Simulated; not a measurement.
The numbers below are computed, except where a source is named.
Problem. Species: Cm II. Configuration: [Rn] 5f(5/2: 6, 7/2: 1) 6d(3/2: 1, 5/2: 0) 7s1 (not the ground configuration). Code: a radial shooting solver on a logarithmic mesh with Libxc functionals. Model: Dirac Kohn-Sham, PBE, spin-unpolarised, spherical densities, finite nucleus; Fermi nuclear charge, rms radius 5.8153 fm. Some entries of the table are withheld. Estimate them.

orbital,occ.,eigenvalue (eV),<r> (bohr),<1/r> (bohr^-1)
1s1/2,2,-128367.3,0.01281,132.4
2s1/2,2,-24377.89,0.05290,33.81
2p1/2,2,-23572.27,0.04254,33.83
2p3/2,4,-18833.24,0.05333,23.94
3s1/2,2,-6244.562,0.1380,12.25
3p1/2,2,-5870.333,0.1292,12.17
3p3/2,4,-4766.258,0.1486,9.547
3d3/2,4,-4171.030,0.1278,9.451
3d5/2,6,-3952.550,0.1334,8.946
4s1/2,2,-1637.029,0.2987,5.255
4p1/2,2,-1464.747,0.2961,5.149
4p3/2,4,-1170.731,0.3337,4.251
4d3/2,4,-896.2078,0.3287,(1)
4d5/2,6,-842.9238,0.3397,(2)
4f5/2,6,-481.4919,0.3250,3.647
4f7/2,8,-467.1063,0.3303,3.580
5s1/2,2,-377.1000,0.6143,2.363
5p1/2,2,-307.7943,0.6354,2.252
5p3/2,4,-234.6475,0.7150,1.914
5d3/2,4,-132.6846,0.7899,1.694
5d5/2,6,-121.7601,0.8176,1.625
6s1/2,2,-61.5650,1.350,0.9935
6p1/2,2,-41.0788,1.504,0.8814
6p3/2,4,-29.2791,1.757,0.7350
5f5/2,6,-13.3344,1.217,1.102
5f7/2,1,-11.9506,1.257,1.069
7s1/2,1,-9.7819,3.563,0.3523
6d3/2,1,(3),2.755,0.4656
6d5/2,0,(4),2.923,0.4373

Solution. 
(1) 4d3/2 <1/r> (bohr^-1): 4.075
(2) 4d5/2 <1/r> (bohr^-1): 3.898
(3) 6d3/2 eigenvalue (eV): -8.1214
(4) 6d5/2 eigenvalue (eV): -7.4378

The run behind this took 0.21 s (wall time) on one thread (processor not recorded).
